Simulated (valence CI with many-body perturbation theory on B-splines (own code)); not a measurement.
## Which ion has this spectrum?

A relativistic CI+MBPT calculation for an atom or ion with 14 electrons gives these levels (eV):

```tsv
J	Parity	E	g
0	even	0.0	
1	even	3866.4	1.47
2	even	3879.0	1.12
2	odd	4197.0	1.45
1	odd	4238.6	1.05
2	odd	4259.6	0.73
1	odd	4357.2	0.87
1	even	4601.1	0.46
2	even	4616.2	1.07
2	odd	4962.4	1.26
3	odd	4968.0	1.07
3	even	5294.2	1.30
2	even	5323.5	1.03
2	even	7767.8	1.29
```

The energies are calculated, and their last digits are not significant.

(1) Which is it?
A. Lv102+
B. Og104+
C. Ts103+
D. Mc101+

## Answers

(1) C. Ts103+, ground level (3s^2 3p1/2^2) J=0.

Cost: the run behind this took 3.1 min of wall time on one thread of Arm Neoverse V2. The host was shared, so the time is rough.
